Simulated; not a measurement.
Reactions of C2H8OSi2, SMILES `OC1C[SiH2][SiH2]1`.

Program: an electronic-structure code. Geometries: PBE0-D4/def2-TZVP. ΔE: electronic, gas phase. CCSD(T)/CBS is the MP2 limit (def2-TZVPP, def2-QZVPP) plus CCSD(T) − MP2 in def2-TZVPP, frozen cores. This one scheme is used for every species. Functionals use def2-TZVPP. Each species was taken in one conformer, which may not be the lowest.

| reaction | ωB97X-V (eV) | r2SCAN-D4 (eV) |
| --- | --- | --- |
| `OC1C[SiH2][SiH2]1` → `O[Si@H]1C[C@@H]1[SiH3]` | -1.23 | -1.28 |
| `OC1C[SiH2][SiH2]1` → `COC1[SiH2][SiH2]1` | 1.25 | 1.17 |
| `OC1C[SiH2][SiH2]1` → `O[SiH2]/C=C/[SiH3]` | -1.40 | -1.43 |
| `OC1C[SiH2][SiH2]1` + H–F → `FC1C[SiH2][SiH2]1` + H₂O | -0.06 | -0.05 |

Task: Give the CCSD(T)/CBS values in the same order. (Estimate.)

Result: the program gave: -1.32, 1.28, -1.58, 0.01 eV.

Largest T1 diagnostic: 0.013, for `COC1[SiH2][SiH2]1`.

Wall times of runs on species here: CCSD(T)/def2-TZVPP single point (7 runs), 0.25 s to 4.9 min each. They ran on 2 to 4 threads of Arm Neoverse V1 or Intel Xeon 6975P-C (where recorded). Some shared hosts; development build.
